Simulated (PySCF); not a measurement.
# How methods differ on the ionisation energy of Pa⁶²⁺

Pa⁶²⁺ [Ar] 3d10 4s1 [4s1/2^1, M_J = 1/2] → Pa⁶³⁺ [Ar] 3d10, as a difference of total energies. Computed with PySCF 2.14 in an uncontracted even-tempered set (16 s from 11 bohr⁻², ratio 2.8; 13 p from 15 bohr⁻², ratio 2.8; 8 d from 26 bohr⁻², ratio 2.8; 4 f from 57 bohr⁻², ratio 3), with the two-component X2C-1e Hamiltonian. Correlated levels: [Ne] frozen; the 72 highest virtual spinors dropped. "Screened" scales the spin-orbit matrix elements by Boettger's factors to mimic the two-electron term; Breit and QED terms are absent.

```json
{"method": "GHF (spin-free)", "ionisation energy (eV)": "4425.6"}
{"method": "GMP2 (spin-free)", "ionisation energy (eV)": "4427.0"}
{"method": "GHF (screened spin-orbit)", "ionisation energy (eV)": "4424.4"}
{"method": "GMP2 (screened spin-orbit)", "ionisation energy (eV)": "4425.7"}
```

Breit and QED terms and the two-electron picture change are absent.

For comparison: 4454 ± 5 eV (semi-empirical (NIST evaluation); NIST Atomic Spectra Database, ionization energies).
